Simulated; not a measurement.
Reactions of C₃H₉N (`CN(C)C`).

Calculated with an electronic-structure code (gas phase, PBE0-D4/def2-TZVP geometries, no zero-point term in ΔE). CBS: MP2 limit from def2 TZ/QZ plus the TZ coupled-cluster correction, frozen cores. DFT in def2-TZVPP. For Mg outer-core shells are correlated without core-valence functions, which leaves a few kJ/mol of doubt a bond. Each species was taken in one conformer, which may not be the lowest.

```json
{"reaction": "`CN(C)C` + `CCCCO` → `CCCC(C)O` + `CNC`", "B97M-V (kJ/mol)": "-30", "CCSD/CBS(def2) (kJ/mol)": "-31", "CCSD(T)/CBS(def2) (kJ/mol)": "-31"}
{"reaction": "`CN(C)C` + `C[CH2][Mg][OH]` → `C[CH2][Mg][O]C` + `CNC`", "B97M-V (kJ/mol)": "39", "CCSD/CBS(def2) (kJ/mol)": "41", "CCSD(T)/CBS(def2) (kJ/mol)": "43"}
{"reaction": "`CN(C)C` + `C=C(C)Cl` → `C=C(Cl)CC` + `CNC`", "B97M-V (kJ/mol)": "-13", "CCSD/CBS(def2) (kJ/mol)": "-17", "CCSD(T)/CBS(def2) (kJ/mol)": "-16"}
{"reaction": "`CN(C)C` + `F[Si](F)(F)S` → `CS[Si](F)(F)F` + `CNC`", "B97M-V (kJ/mol)": "-3", "CCSD/CBS(def2) (kJ/mol)": "-5", "CCSD(T)/CBS(def2) (kJ/mol)": "-5"}
```

Largest T1 diagnostic: 0.012, for `F[Si](F)(F)S`.

Wall times of runs on species here: PBE0-D4/def2-TZVP vibrational analysis (9 runs), 53 s to 3.7 min each. They ran on 2 to 4 threads of various Arm Neoverse and Intel Xeon processors (where recorded). Some shared hosts; development build.
